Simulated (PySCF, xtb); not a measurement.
Al(H)3(PH3) (AlH₆P), SMILES P.[AlH3] (of its parts, which are bonded in the computed structure), neutral, multiplicity 1.

Harmonic wavenumbers (cm⁻¹) from GFN2-xTB (xtb) at its own minimum, in rising order: 74, 161, 189, 263, 330, 347, 719, 752, 755, 1067, 1090, 1112, 1629, 1692, 1718, 2333, 2378, 2386.

Q: What does PySCF 2.14.0 with PBE-D3(BJ)/def2-TZVP give at its own minimum? (An estimate is asked for; the answer gives what the named calculation found.)

A: 142, 192, 192, 255, 496, 496, 665, 728, 728, 963, 1080, 1080, 1824, 1824, 1827, 2383, 2402, 2402. Paired by order, the mean absolute difference is 67 cm⁻¹ and the zero-point energies are 27.2 and 28.1 kcal/mol.
